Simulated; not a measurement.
`[F][GaH][ZnH]` + `O[SiH3]` → `[F][GaH][O][SiH3]` + `[ZnH2]` at 700 K and 1 bar (cleavage of the Ga–Zn bond).

Isolated molecules relaxed with PBE0-D4/def2-TZVP; ΔE leaves out vibrations. CCSD(T)/CBS is the MP2 limit (def2-TZVPP, def2-QZVPP) plus CCSD(T) − MP2 in def2-TZVPP, frozen cores. For Ga outer-core shells are correlated without core-valence functions, which leaves a few kJ/mol of doubt a bond. Scalar relativity is left out up to krypton. One conformer a species, not always the lowest.

```json
{"species": "`[F][GaH][ZnH]`", "CCSD(T)/CBS energy (Eh)": "-3803.33961", "H − E (kJ/mol)": "90.3", "S (J/(mol·K))": "393.1"}
{"species": "`O[SiH3]`", "CCSD(T)/CBS energy (Eh)": "-366.69042", "H − E (kJ/mol)": "144.6", "S (J/(mol·K))": "321.6"}
{"species": "`[F][GaH][O][SiH3]`", "CCSD(T)/CBS energy (Eh)": "-2390.49581", "H − E (kJ/mol)": "170.6", "S (J/(mol·K))": "462.2"}
{"species": "`[ZnH2]`", "CCSD(T)/CBS energy (Eh)": "-1779.54550", "H − E (kJ/mol)": "57.4", "S (J/(mol·K))": "237.3"}
```

H − E and S are ideal-gas, rigid-rotor, harmonic terms from PBE0-D4/def2-TZVP, for one conformer and one mirror image of each species. 1 Eh = 2625.50 kJ/mol, R = 8.31446 J/(mol·K).

Q: By hand: ΔE, ΔH, ΔS and ΔG.

A: ΔE = (-2390.49581) + (-1779.54550) − (-3803.33961) − (-366.69042) = -0.01128 Eh = -29.6 kJ/mol. Δ(H − E) = 170.6 + 57.4 − 90.3 − 144.6 = -6.9, so ΔH = -36.5 kJ/mol. ΔS = 462.2 + 237.3 − 393.1 − 321.6 = -15.2 J/(mol·K). ΔG = -36.5 − 700 × (-15.2)/1000 = -25.9 kJ/mol.

Q: By hand: the equilibrium constant, and the temperature at which ΔG would vanish if ΔH and ΔS stayed fixed.

A: log₁₀ K = −ΔG/(RT ln 10) = 1.9. ΔG = 0 at ΔH/ΔS = 2401 K, though so small a ΔS makes that figure unsure.

ΔH outweighs TΔS. A doubt of 5 kJ/mol in ΔE shifts log₁₀ K by 0.4 here. Other conformers and mirror images would add mixing entropy, several J/(mol·K) or more a flexible species. Modes under 60 cm⁻¹, often nearly free rotors, make the harmonic entropy too high. These are equilibria of isolated gas molecules and say nothing of rates. Largest T1 diagnostic: 0.016 (customary marks: 0.02 for closed shells, 0.045 for open ones).

Wall-clock times of runs on species here (3 to 8 atoms): PBE0-D4/def2-TZVPP single point (4 runs), 0.75 to 3.8 s each on 2 threads; CCSD(T)/def2-TZVPP single point (2 runs), 3.7 to 5.5 s each on 2 threads, plus one NVIDIA H100 GPU for one of the runs; PBE0-D4/def2-TZVP relaxation (4 runs), 3.4 to 42 s each on 2 threads, plus one NVIDIA H100 GPU for one of the runs; PBE0-D4/def2-TZVP vibrational analysis (4 runs), 9 to 61 s each on 2 threads, plus one NVIDIA H100 GPU for one of the runs. They ran on AMD EPYC 7R13 or Arm Neoverse V2 (where recorded). Some hosts and some GPUs were shared, so the times are rough. The program was a development build.
